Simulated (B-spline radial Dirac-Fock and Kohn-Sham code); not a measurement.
K-shell conversion coefficients of Db against transition energy

Model: a Dirac-Hartree-Slater potential of the neutral atom with a Latter tail (no hole, which puts coefficients of high multipoles low close above an edge), finite nucleus with surface currents. Program: a B-spline atomic structure program. Subshells within 1 keV of threshold and pair formation are left out.

| energy (keV) | E1 | E4 | M1 | M2 | M3 | M4 |
| --- | --- | --- | --- | --- | --- | --- |
| 165 | 0.135 | 0.00253 | 13.6 | 34.9 | 21.9 | 4.49 |
| 200 | 0.0910 | 0.148 | 7.87 | 19.3 | 21.8 | 19.4 |
| 297 | 0.0414 | 0.398 | 2.59 | 5.73 | 9.05 | 13.9 |
| 337 | 0.0325 | 0.382 | 1.82 | 3.91 | 6.36 | 10.3 |
| 370 | 0.0272 | 0.354 | 1.41 | 2.95 | 4.86 | 7.98 |
| 393 | 0.0244 | 0.332 | 1.19 | 2.47 | 4.07 | 6.73 |
| 500 | 0.0158 | 0.236 | 0.613 | 1.22 | 2.00 | 3.30 |
| 522 | 0.0146 | 0.220 | 0.544 | 1.08 | 1.76 | 2.90 |
| 649 | 0.0101 | 0.150 | 0.300 | 0.584 | 0.933 | 1.49 |
| 1000 | 0.00494 | 0.0654 | 0.0917 | 0.181 | 0.276 | 0.412 |
| 1050 | 0.00457 | 0.0594 | 0.0802 | 0.159 | 0.241 | 0.358 |
| 1350 | 0.00305 | 0.0362 | 0.0400 | 0.0832 | 0.123 | 0.177 |
| 1610 | 0.00230 | 0.0257 | 0.0245 | 0.0532 | 0.0783 | 0.110 |
| 2000 | 0.00163 | 0.0168 | 0.0132 | 0.0309 | 0.0453 | 0.0622 |

Problem. How fast do they fall between 1350 and 2000 keV?

Solution. As powers of the energy: E1 E^-1.60, E4 E^-1.96, M1 E^-2.82, M2 E^-2.52, M3 E^-2.55, M4 E^-2.65.

Values without a named source are computed, but for edge energies of neutral atoms, which are taken from tables.
